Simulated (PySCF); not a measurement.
**A fit for the ¹⁵N shielding**

GIAO PBE0/pcSseg-1 on GFN2-xTB geometries (PySCF 2.14, gas phase, non-relativistic):

| SMILES | HOMO–LUMO gap (eV) | σ(N) (ppm) |
| --- | --- | --- |
| C=CNC(=O)[C@H]1CC[SiH2]1 | 6.28 | 107.2 |
| CCNC(=O)[C@@H]1CC[SiH2]1 | 7.12 | 132.9 |
| CNC(=O)[C@H]1CC[SiH2]1 | 7.18 | 153.0 |
| CCNC(=O)[C@@H]1[SiH2]CC1=O | 6.05 | 123.8 |
| CCNC(=O)[Si@H]1CC[SiH2]1 | 6.18 | 106.7 |
| CCNC(=O)[C@H]1C[SiH2][SiH2]1 | 7.00 | 131.4 |
| CCNC(=S)[C@@H]1CC[SiH2]1 | 5.23 | 94.9 |
| C[SiH2]NC(=O)[C@@H]1CC[SiH2]1 | 7.28 | 148.2 |
| CCNC(=O)C1=CC[SiH2]1 | 6.18 | 134.3 |

(1) Fit σ(N) as a line in the HOMO–LUMO gap. How well does it hold?

(2) A further member, `O=C(NC[SiH3])[C@@H]1CC[SiH2]1`, has x = 7.05. What does the line predict, and what does the calculation give?

Answers

(1) σ = -30.6 + 24.1 x, with x in eV; correlation +0.84, rms deviation 9.9 ppm, largest 16.2 ppm at `CCNC(=O)C1=CC[SiH2]1`. A larger gap weakens the paramagnetic term, which raises σ.

(2) The line gives 139.3 ppm; the calculation 141.0 ppm, a difference of 1.7 ppm, within the usual scatter of the fit.

Run times: 10 timed runs behind this (PBE0/pcSseg-1 NMR shielding; inputs of 19 to 22 atoms) needed 28 s to 1.9 min of wall time each (median 51 s), on one thread of various Arm Neoverse and Intel Xeon processors. The hosts were shared with other jobs.
